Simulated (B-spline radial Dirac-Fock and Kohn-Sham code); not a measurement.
Method: ΔSCF Dirac-Fock with Breit, self-energy and vacuum polarisation, finite nucleus, configuration average. Computed with a radial finite-basis atomic code. Correlation energy is missing from these numbers.

**Question.** An atom or ion in its tabulated ground configuration has these computed binding energies (the last is its least bound level). Which is it?

```csv
level,binding energy (eV)
K,66417.2
L1,12363.0
L2,11822.2
L3,10644.7
M2,3443.6
M5,2735.8
"N4,5",1151.6
```

**Answer.** Hf²⁹⁺: Z = 72 with 43 electrons, [Kr] 4d7. The hydrogen-like estimate √(E/Ry) = 69.9 for the K level lies 2.1 below Z (screening lowers it, relativity raises it); the outermost level, at 1151.6 eV, fixes the charge.

**Question.** Identify the element and charge state from the binding energies below (tabulated ground configuration; the least bound level is included).

```
level  binding energy (eV)
2p1/2              25975.6
   3s               8117.0
3d5/2               5693.9
   4s               3214.5
4p1/2               3029.2
4d3/2               2399.8
   4f               1960.6
```

**Answer.** Bk⁴¹⁺: Z = 97 with 56 electrons, [Kr] 4d10 4f10.
